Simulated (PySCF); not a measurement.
**Finite-field polarisability of At⁺ (astatine, charge +1)**

[Xe] 4f14 5d10 6s2 6p4, high-spin 3P determinant. Calculation: PySCF 2.14, in aug-cc-pVQZ-PP with ECP60MDF (7s7p5d3f2g, 92 functions); scalar relativity through the core potential. Frozen: 5s2 5p6 5d10. Energy changes in a uniform field (μhartree):

| axis | F (au) | HF | MP2 | CCSD | CCSD(T) |
| --- | --- | --- | --- | --- | --- |
| x | 0.003 | -102.567 | -103.772 | -103.756 | -104.005 |
| x | 0.006 | -410.366 | -415.191 | -415.127 | -416.126 |
| y | 0.0028 | -99.344 | -100.554 | -100.320 | -100.634 |
| y | 0.0056 | -397.522 | -402.366 | -401.429 | -402.686 |

By symmetry the remaining axis equals x.

Q: Derive α along x at CCSD(T) from the two fields.

A: With ΔE = −αF²/2 − γF⁴/24, α = −(16 ΔE(F) − ΔE(2F))/(6F²) = 23.11 bohr³.

Q: And the mean polarisability at each level?

A: The components xx, yy, zz at CCSD(T) are 23.11, 25.67, 23.11, the third axis being equal by symmetry to one of the two computed. Means: HF 23.64, MP2 23.92, CCSD 23.90, CCSD(T) 23.96 bohr³.

Spin-orbit coupling is strong in this species (close to jj coupling), so the high-spin LS determinant is a model state, not a physical level.
